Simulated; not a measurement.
Input (CCSD(T,core; 1s of Na to Cl frozen)/cc-pwCVTZ):

Input:
```yaml
crystal:
  periodic: [false, false, false]
  atoms:
    - {symbol: Si, position_ang: [-0.00674366, -0.19492723, 0.00764285]}
    - {symbol: Cl, position_ang: [2.30743074, 0.06672930, 0.07200120]}
    - {symbol: Cl, position_ang: [-2.29751271, 0.21995399, -0.08324168]}
    - {symbol: H, position_ang: [-0.07602845, -1.02381537, 1.24471350]}
    - {symbol: H, position_ang: [0.00183316, -1.12081928, -1.16062514]}
basis:
  gaussian:
    orbitals: cc-pwCVTZ.json
total_charge: -1
magnetization: {spin_polarized: true, initial_magnetization: 1}
correlation: {method: ccsd_t, frozen_orbitals: {Cl: 1, H: 0, Si: 1}}
```

From its output:

```
integrals: 1.42 GiB planned
1195 factors; integrals over basis functions are off by at most 7.8e-4 eV
mean field: 0.87 GiB planned
mean field evaluation 1: about -32904.0363 eV, gradient 1.1e1 eV
mean field evaluation 2: about -32904.0406 eV, gradient 1.1e1 eV
mean field evaluation 4: about -32905.2442 eV, gradient 1.9e0 eV
mean field evaluation 8: about -32905.3076 eV, gradient 2.5e-3 eV
mean field evaluation 16: about -32905.3015 eV, gradient 2.5e-1 eV
mean field -32905.30758958 eV, -1209.2477498985 hartree, gradient 8.8e-6 eV, S^2 0.757343; 0 other end points of the search recorded, 0 dependent functions left out
3 core orbitals not correlated
reference -32905.30758958 eV, -1209.2477498985 hartree; 23, 22 occupied and 179, 180 virtual orbitals, 1195 factors
Unfinished report: …
Error: with its amplitudes the run needs 2.74 GiB of memory by its plan, which may be too low or too high, and 2.50 GiB are given
```

The mean field converged, but the run stopped before the coupled-cluster step: its plan needed 2.74 GiB and the job was given 2.50 GiB. This is a limit of the memory allotted, not a failure of the method or the input.
